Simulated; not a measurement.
Born–Oppenheimer molecular dynamics of F₄H₅NSi (11 atoms, charge 0, multiplicity 1). It starts from a rough guess of a transition structure, not a stationary point.

All numbers below come from an electronic-structure code, UKS PBE/STO-3G.

```yaml
ensemble: NVE (velocity Verlet)
time_step: 0.5 fs
steps_asked: 150
starting_velocities_drawn_for: 100 K
seed: 439042
```

Frames 2.5 fs apart, positions in Å, forces in eV/Å.

Velocities at 10.0 fs (Å/ps):

```
Si 1.33 11.53 2.60
F -4.58 -1.92 1.41
F 7.04 -5.79 -0.01
F -1.28 -2.41 0.96
H 9.56 -8.59 21.75
H 11.14 7.99 12.01
N 0.97 -1.26 -8.85
H 2.99 6.22 8.73
F -5.58 -6.83 -0.44
H 11.10 2.78 -16.68
H -2.48 7.47 -11.35
```

```xyz
11
Properties=species:S:1:pos:R:3:forces:R:3 time_fs=10.0 energy_less_start_eV=-0.430 T=469
Si -0.518 -0.818 -0.700 0.85 0.27 0.98
F 0.393 0.707 -1.460 -0.52 -1.06 0.39
F 0.939 -1.626 -0.850 -0.15 0.33 -0.33
F -1.255 -2.135 0.073 0.03 0.84 -0.34
H -1.557 -0.435 -1.676 -0.19 -0.17 0.09
H 0.744 0.962 0.854 0.32 0.05 0.41
N -0.288 0.226 1.005 0.75 0.22 -2.74
H 1.069 1.113 -0.640 0.87 0.79 -0.12
F 1.607 1.542 0.328 -0.79 -0.64 -0.30
H -0.275 -0.376 1.807 0.65 -2.19 2.08
H -1.063 0.822 1.277 -1.83 1.56 -0.12
11
Properties=species:S:1:pos:R:3:forces:R:3 time_fs=12.5 energy_less_start_eV=-0.588 T=602
Si -0.513 -0.789 -0.692 1.77 -1.42 1.44
F 0.381 0.701 -1.456 0.03 -0.52 0.64
F 0.956 -1.640 -0.850 -0.78 0.77 -0.24
F -1.258 -2.139 0.075 0.34 1.29 -0.50
H -1.546 -0.457 -1.627 -0.87 0.21 -0.61
H 0.773 0.978 0.893 -0.52 -0.51 0.00
N -0.284 0.224 0.978 -0.69 0.56 0.59
H 1.094 1.146 -0.630 -0.09 0.03 -0.83
F 1.592 1.524 0.327 0.39 0.25 0.09
H -0.232 -0.425 1.819 -0.01 -0.13 -0.19
H -1.106 0.871 1.243 0.42 -0.53 -0.38
11
Properties=species:S:1:pos:R:3:forces:R:3 time_fs=15.0 energy_less_start_eV=-0.380 T=426
Si -0.505 -0.763 -0.681 1.44 -2.66 0.84
F 0.369 0.693 -1.449 0.25 -0.09 0.23
F 0.970 -1.651 -0.851 -1.20 1.11 -0.16
F -1.260 -2.139 0.075 0.58 1.60 -0.55
H -1.582 -0.469 -1.609 -0.44 0.29 -0.36
H 0.775 0.966 0.930 -0.58 -0.46 -0.79
N -0.284 0.224 0.953 -1.01 -0.21 2.89
H 1.117 1.181 -0.663 -0.50 -0.40 -0.28
F 1.579 1.508 0.325 0.94 0.66 0.16
H -0.190 -0.487 1.826 -0.68 1.54 -1.84
H -1.134 0.896 1.188 1.22 -1.37 -0.14
11
Properties=species:S:1:pos:R:3:forces:R:3 time_fs=17.5 energy_less_start_eV=-0.402 T=442
Si -0.494 -0.744 -0.669 0.41 -3.48 -0.23
F 0.358 0.684 -1.443 0.14 0.12 -0.50
F 0.981 -1.659 -0.853 -1.44 1.34 -0.09
F -1.260 -2.135 0.074 0.73 1.76 -0.52
H -1.641 -0.463 -1.610 0.55 0.21 0.35
H 0.746 0.929 0.922 0.05 0.10 -1.15
N -0.287 0.223 0.939 0.18 -0.66 1.02
H 1.113 1.196 -0.710 -0.13 -0.28 0.87
F 1.568 1.492 0.325 0.70 0.52 -0.28
H -0.185 -0.471 1.740 -0.63 0.29 -0.02
H -1.101 0.850 1.128 -0.56 0.07 0.55
11
Properties=species:S:1:pos:R:3:forces:R:3 time_fs=20.0 energy_less_start_eV=-0.215 T=284
Si -0.482 -0.731 -0.657 -0.33 -4.04 -1.02
F 0.347 0.677 -1.437 0.25 0.35 -0.73
F 0.987 -1.662 -0.855 -1.48 1.44 -0.04
F -1.258 -2.124 0.071 0.79 1.73 -0.44
H -1.669 -0.445 -1.593 0.95 0.16 0.61
H 0.718 0.897 0.852 0.40 0.45 -0.32
N -0.289 0.221 0.929 0.33 0.55 -1.67
H 1.102 1.194 -0.710 0.14 -0.13 0.80
F 1.559 1.479 0.323 0.65 0.48 -0.63
H -0.215 -0.447 1.661 -0.12 -2.03 2.72
H -1.099 0.808 1.099 -1.57 1.05 0.73
11
Properties=species:S:1:pos:R:3:forces:R:3 time_fs=22.5 energy_less_start_eV=-0.308 T=362
Si -0.471 -0.727 -0.647 -0.52 -4.31 -1.31
F 0.337 0.670 -1.434 0.72 0.67 -0.42
F 0.989 -1.661 -0.857 -1.34 1.39 -0.01
F -1.253 -2.109 0.066 0.72 1.43 -0.29
H -1.645 -0.418 -1.543 0.51 0.16 0.26
H 0.711 0.889 0.766 -0.03 0.20 1.24
N -0.292 0.219 0.915 -1.99 -0.51 2.07
H 1.096 1.183 -0.671 -0.04 -0.18 -0.64
F 1.553 1.467 0.319 1.22 0.84 -0.59
H -0.256 -0.510 1.707 -0.08 0.78 -0.37
H -1.171 0.813 1.107 0.83 -0.47 0.07
11
Properties=species:S:1:pos:R:3:forces:R:3 time_fs=25.0 energy_less_start_eV=-0.214 T=284
Si -0.460 -0.733 -0.640 -0.06 -4.07 -1.02
F 0.330 0.665 -1.432 0.98 0.76 -0.37
F 0.986 -1.656 -0.860 -1.07 1.22 -0.03
F -1.246 -2.089 0.061 0.52 0.90 -0.09
H -1.594 -0.380 -1.478 -0.48 0.25 -0.43
H 0.703 0.894 0.749 -0.15 0.11 1.63
N -0.302 0.216 0.909 -2.52 -1.11 3.76
H 1.088 1.162 -0.664 -0.01 -0.09 -1.02
F 1.551 1.458 0.314 1.30 0.88 -0.48
H -0.300 -0.541 1.744 0.17 1.78 -1.66
H -1.205 0.799 1.123 1.32 -0.63 -0.28
11
Properties=species:S:1:pos:R:3:forces:R:3 time_fs=27.5 energy_less_start_eV=-0.461 T=492
Si -0.450 -0.746 -0.635 0.06 -2.87 -0.88
F 0.325 0.663 -1.432 0.80 0.52 -0.80
F 0.980 -1.647 -0.862 -0.65 0.93 -0.08
F -1.238 -2.066 0.055 0.18 0.19 0.14
H -1.567 -0.329 -1.437 -0.87 0.17 -0.63
H 0.689 0.908 0.820 0.39 0.32 0.31
N -0.322 0.208 0.917 -0.30 -0.24 1.35
H 1.082 1.137 -0.709 0.35 0.21 0.39
F 1.552 1.452 0.307 0.51 0.37 -0.41
H -0.334 -0.480 1.699 0.38 -0.48 0.67
H -1.173 0.755 1.124 -0.85 0.88 -0.06
11
Properties=species:S:1:pos:R:3:forces:R:3 time_fs=30.0 energy_less_start_eV=-0.415 T=455
Si -0.440 -0.766 -0.632 -0.85 -0.65 -1.42
F 0.323 0.662 -1.434 0.78 0.30 -0.86
F 0.972 -1.635 -0.865 -0.03 0.48 -0.17
F -1.229 -2.042 0.050 -0.31 -0.74 0.46
H -1.588 -0.270 -1.429 -0.16 -0.32 -0.09
H 0.695 0.938 0.910 0.25 0.03 -1.02
N -0.343 0.200 0.931 0.81 1.41 -0.29
H 1.094 1.123 -0.735 0.17 0.18 0.96
F 1.555 1.446 0.299 0.29 0.25 0.15
H -0.347 -0.448 1.695 0.23 -1.93 2.32
H -1.183 0.757 1.120 -1.18 0.98 -0.04
11
Properties=species:S:1:pos:R:3:forces:R:3 time_fs=32.5 energy_less_start_eV=-0.369 T=415
Si -0.431 -0.787 -0.632 -1.79 1.69 -1.93
F 0.323 0.662 -1.438 1.08 0.24 -0.31
F 0.964 -1.621 -0.868 0.74 -0.06 -0.27
F -1.220 -2.021 0.046 -0.85 -1.78 0.84
H -1.618 -0.229 -1.427 0.50 -0.77 0.32
H 0.714 0.968 0.944 -0.41 -0.50 -1.21
N -0.362 0.196 0.946 -0.16 0.57 3.02
H 1.113 1.118 -0.712 -0.55 -0.20 0.06
F 1.559 1.442 0.291 0.67 0.51 0.83
H -0.348 -0.503 1.798 -0.20 1.12 -1.17
H -1.250 0.807 1.113 0.99 -0.83 -0.19
11
Properties=species:S:1:pos:R:3:forces:R:3 time_fs=35.0 energy_less_start_eV=-0.280 T=340
Si -0.427 -0.805 -0.636 -2.11 3.31 -1.70
F 0.327 0.663 -1.444 0.99 0.03 0.05
F 0.959 -1.608 -0.872 1.42 -0.52 -0.37
F -1.215 -2.006 0.045 -1.28 -2.64 1.19
H -1.622 -0.232 -1.409 0.53 -0.78 0.23
H 0.709 0.971 0.911 -0.66 -0.63 -0.52
N -0.381 0.196 0.973 0.42 0.26 2.44
H 1.102 1.103 -0.683 -0.55 -0.16 -0.68
F 1.565 1.439 0.286 0.58 0.45 1.03
H -0.359 -0.507 1.849 -0.33 1.62 -1.71
H -1.269 0.817 1.097 0.99 -0.93 0.04
11
Properties=species:S:1:pos:R:3:forces:R:3 time_fs=37.5 energy_less_start_eV=-0.341 T=390
Si -0.426 -0.816 -0.644 -1.69 3.65 -0.75
F 0.334 0.664 -1.450 0.33 -0.35 -0.23
F 0.957 -1.596 -0.877 1.78 -0.77 -0.45
F -1.214 -1.998 0.047 -1.40 -3.05 1.38
H -1.598 -0.279 -1.379 -0.07 -0.30 -0.33
H 0.670 0.939 0.847 -0.06 -0.15 0.31
N -0.398 0.196 1.008 2.19 0.93 -2.03
H 1.064 1.081 -0.689 0.53 0.49 -0.10
F 1.573 1.438 0.284 -0.47 -0.21 0.50
H -0.388 -0.429 1.815 -0.06 -0.91 1.43
H -1.240 0.780 1.083 -1.08 0.67 0.27
```

Of the whole run (75 fs, mean temperature of the second half 388 K): The conserved energy stayed within 0.42 meV per atom of its start (net change -0.33 meV per atom), so the integration is sound. The system heated up, since it started high on the potential surface and ran downhill. A run of 0.075 ps of so small a system gives no equilibrium averages. The orbitals stay closed-shell, which can raise the energy where a bond breaks towards radicals; this wasn't checked here. Limits of this set-up: minimal basis.

Run time: 9.3 min on 1 thread of Arm Neoverse V1, with other jobs on the host, peak memory 0.12 GiB.
